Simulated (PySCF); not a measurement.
Species: C3H7FO3Si2.
Z-matrix (Å and degrees, GFN2-xTB geometry), rows numbered from 1:
```
O 
C   1  1.2106
O   2  1.2893  1  126.13
C   3  1.4464  2  115.02  1    -1.53
C   4  1.5233  3  111.41  2   142.65
Si  5  1.9063  4  104.50  3  -159.80
F   6  1.6079  5  110.10  4   -92.16
O   6  1.6081  5  100.16  4    21.82
Si  8  1.6756  6  120.50  5     1.20
H   2  1.0995  1  122.24  3  -179.81
H   4  1.0964  3  105.21  2   -99.71
H   5  1.0902  4  108.76  3   -42.29
H   5  1.0891  4  111.65  3    75.63
H   6  1.4431  5  118.70  4   142.99
H   9  1.4562  4  115.51  3    53.69
H   9  1.4490  4  114.10  3   -96.81
```

Definitions: NICS(0) = −σiso at the ring centroid; NICS(1) = −σiso and NICS(1)zz = −σzz at ±1 Å along the ring normal z. Level: GIAO PBE0/pcSseg-1 (PySCF, non-relativistic, gas phase) on the GFN2-xTB geometry, one conformer.

Ring bond lengths (Å), with Mayer bond orders in brackets: C4–C5 1.523 (1.03), C5–Si6 1.906 (0.86), Si6–O8 1.608 (1.04), O8–Si9 1.676 (0.82), Si9–C4 1.931 (0.81).

Task: What do the NICS probes read (ppm)?

Result: 
```tsv
ring	type	NICS(0)	NICS(1), two faces	NICS(1)zz, two faces	rms pucker (Å)	centre to ring atoms, mean (Å)
C4–C5–Si6–O8–Si9	5-membered ring with O and 2 Si; formal bonds all single	-4.9	-3.6 / -2.4	-0.8 / -0.4	0.17	1.45
```

Task: What can be read from them?

Result: 
- C4–C5–Si6–O8–Si9: mean NICS(1)zz -0.6 ppm, near zero. C4, C5, Si6, Si9 have four or more neighbours, and the NICS criterion for π rings isn't applied.

Task: What is the mean of the two in-plane components of NICS at the second NICS(1) probe listed for ring C4–C5–Si6–O8–Si9, 1 Å off the ring?

Result: The isotropic value is a third of the trace: (3 × -2.4 − (-0.4))/2 = -3.4 ppm.

Task: How shielded are the nuclei of the rings and their hydrogens (means over atoms taken as equivalent)?

Result: 
| atoms | environment | σ isotropic (ppm) |
| --- | --- | --- |
| C4 | sp3 carbon bound to oxygen | 120.1 |
| C5 | sp3 carbon bound to silicon | 166.9 |
| Si6 | fluorine-bound silicon | 364.0 |
| O8 | siloxane oxygen | 220.6 |
| Si9 | oxygen-bound silicon | 400.4 |
| H11 | methine hydrogen | 27.59 |
| H12 | methylene hydrogen | 30.93 |
| H13 | methylene hydrogen | 29.84 |
| H14 | Si–H hydrogen | 26.75 |
| H15 | Si–H hydrogen | 26.82 |
| H16 | Si–H hydrogen | 26.53 |

Time: 41 s wall; peak memory 0.91 GiB. Hardware: one thread, Arm Neoverse V1 (aarch64), shared host with 32 logical CPUs at a one-minute load of 28. This is the whole shielding run at PBE0/pcSseg-1, SCF included.
